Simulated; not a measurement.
Consider the redistribution: `[SiH3][O][Zn][Cl]` + `C[CH2][GeH3]` → `C[CH2][Zn][Cl]` + `[SiH3][O][GeH3]`.

Isolated molecules relaxed with PBE0-D4/def2-TZVP; ΔE leaves out vibrations. CCSD(T)/CBS is the MP2 limit (def2-TZVPP, def2-QZVPP) plus CCSD(T) − MP2 in def2-TZVPP, frozen cores. Functionals use def2-TZVPP. For Ge outer-core shells are correlated without core-valence functions, which leaves a few kJ/mol of doubt a bond. Scalar relativity is left out up to krypton. Each species was taken in one conformer, which may not be the lowest.

| species | BHLYP-D4 energy (Eh) |
| --- | --- |
| `[SiH3][O][Zn][Cl]` | -2606.22089 |
| `C[CH2][GeH3]` | -2157.98354 |
| `C[CH2][Zn][Cl]` | -2318.82865 |
| `[SiH3][O][GeH3]` | -2445.36963 |

Question: Work out ΔE.

Answer: ΔE = (-2318.82865) + (-2445.36963) − (-2606.22089) − (-2157.98354) = 0.00615 Eh = +16.1 kJ/mol. CCSD(T)/CBS gives +25.5 kJ/mol.

Largest T1 diagnostic among the species: 0.015.

From PBE to PBE0 (25 % exact exchange), in def2-TZVPP and without D4, ΔE moves by +4.8 kJ/mol. Leaving LDA and LC-ωPBE aside and taking each functional with its dispersion term where it has one, the values, not all of them listed here, spread over 12.2 kJ/mol, from BLYP-D4 to PBE-QIDH.

Wall-clock times of runs on species here (7 to 11 atoms): BLYP-D4/def2-TZVPP single point (4 runs), 1.2 to 1.9 s each; PBE0-D4/def2-TZVP vibrational analysis (4 runs), 61 s to 1.7 min each. They ran on 2 to 4 threads of Arm Neoverse V1 or Arm Neoverse V2 (where recorded). Some hosts were shared, and the program was a development build.
